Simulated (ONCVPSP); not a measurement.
## Scattering properties, ONCV potential for Ar

ONCVPSP 4.0.1 input, shortened (lines: element, Z, core and valence counts, functional; n l f; lmax; l rc ep ncon nbas qcut; lloc lpopt rc5 dvloc0; l nproj debl; icmod fcfact rcfact), PBE, scalar-relativistic:

```
  Ar 18.00    3    2        4      upf
    1    0    2.00
    2    0    2.00
    2    1    6.00
    3    0    2.00
    3    1    5.00
    2
    0    1.20    0.00    3    7    5.50
    1    1.15    0.00    4    8    6.50
    2    1.30    0.40    5    8    6.40
    4    5    1.10    0.00
    0    2    0.30
    1    1    0.40
    2    2    2.20
    3    2.75    1.35
```

In the s channel the program set the typed energies aside and used -1.349, 0.250 Ha.

The phase is arctan(r·R′/R) of the radial function R(r), unwrapped; energies in Ha, scanned from -3 to 5 Ha. A pole is an energy at which the radial function vanishes at the test radius. The pseudo phase is shifted by a multiple of π to meet the all-electron one at the reference energy, and phase errors are pseudo minus all-electron; the curves can meet again beyond the range given. Levels narrower than the energy grid can be missing from the lists of poles.

| channel | radius (bohr) | reference energy (Ha) | poles, all-electron | poles, pseudo | unbroken range about the reference energy with phases within 0.05 rad | phase error 1 Ha above the reference energy (rad) |
| --- | --- | --- | --- | --- | --- | --- |
| s | 1.22 | -1.35 | 3.26 | 3.22 | the whole range | +0.000 |
| p | 1.17 | -0.81 | 4.47 | 3.59 | below 3.5 | -0.006 |
| d | 1.32 | 0.40 | 2.79 | 2.79 | the whole range | -0.000 |

Phases in the p channel:

```json
{"E (Ha)": "-2.98", "all-electron": "0.716", "pseudo": "0.694"}
{"E (Ha)": "-2.76", "all-electron": "0.633", "pseudo": "0.612"}
{"E (Ha)": "-2.54", "all-electron": "0.536", "pseudo": "0.516"}
{"E (Ha)": "-2.32", "all-electron": "0.422", "pseudo": "0.403"}
{"E (Ha)": "-2.10", "all-electron": "0.289", "pseudo": "0.273"}
{"E (Ha)": "-1.88", "all-electron": "0.138", "pseudo": "0.126"}
{"E (Ha)": "-1.66", "all-electron": "-0.026", "pseudo": "-0.035"}
{"E (Ha)": "-1.44", "all-electron": "-0.197", "pseudo": "-0.202"}
{"E (Ha)": "-1.22", "all-electron": "-0.366", "pseudo": "-0.368"}
{"E (Ha)": "-1.00", "all-electron": "-0.522", "pseudo": "-0.523"}
{"E (Ha)": "-0.78", "all-electron": "-0.662", "pseudo": "-0.662"}
{"E (Ha)": "-0.56", "all-electron": "-0.784", "pseudo": "-0.784"}
{"E (Ha)": "-0.34", "all-electron": "-0.888", "pseudo": "-0.889"}
{"E (Ha)": "-0.12", "all-electron": "-0.976", "pseudo": "-0.979"}
{"E (Ha)": "0.10", "all-electron": "-1.050", "pseudo": "-1.055"}
{"E (Ha)": "0.32", "all-electron": "-1.114", "pseudo": "-1.121"}
{"E (Ha)": "0.54", "all-electron": "-1.168", "pseudo": "-1.177"}
{"E (Ha)": "0.76", "all-electron": "-1.215", "pseudo": "-1.226"}
{"E (Ha)": "0.98", "all-electron": "-1.256", "pseudo": "-1.270"}
{"E (Ha)": "1.20", "all-electron": "-1.292", "pseudo": "-1.308"}
{"E (Ha)": "1.42", "all-electron": "-1.324", "pseudo": "-1.342"}
{"E (Ha)": "1.64", "all-electron": "-1.353", "pseudo": "-1.373"}
{"E (Ha)": "1.86", "all-electron": "-1.378", "pseudo": "-1.401"}
{"E (Ha)": "2.08", "all-electron": "-1.401", "pseudo": "-1.427"}
{"E (Ha)": "2.30", "all-electron": "-1.423", "pseudo": "-1.451"}
{"E (Ha)": "2.52", "all-electron": "-1.442", "pseudo": "-1.473"}
{"E (Ha)": "2.74", "all-electron": "-1.460", "pseudo": "-1.494"}
{"E (Ha)": "2.96", "all-electron": "-1.477", "pseudo": "-1.515"}
{"E (Ha)": "3.18", "all-electron": "-1.493", "pseudo": "-1.535"}
{"E (Ha)": "3.40", "all-electron": "-1.508", "pseudo": "-1.554"}
{"E (Ha)": "3.62", "all-electron": "-1.522", "pseudo": "-1.573"}
{"E (Ha)": "3.84", "all-electron": "-1.535", "pseudo": "-1.593"}
{"E (Ha)": "4.06", "all-electron": "-1.548", "pseudo": "-1.612"}
{"E (Ha)": "4.28", "all-electron": "-1.560", "pseudo": "-1.633"}
{"E (Ha)": "4.50", "all-electron": "-1.573", "pseudo": "-1.654"}
{"E (Ha)": "4.72", "all-electron": "-1.584", "pseudo": "-1.676"}
{"E (Ha)": "4.94", "all-electron": "-1.596", "pseudo": "-1.700"}
```

Timing: the ONCVPSP run behind this took 2.9 s on one thread (processor not recorded).
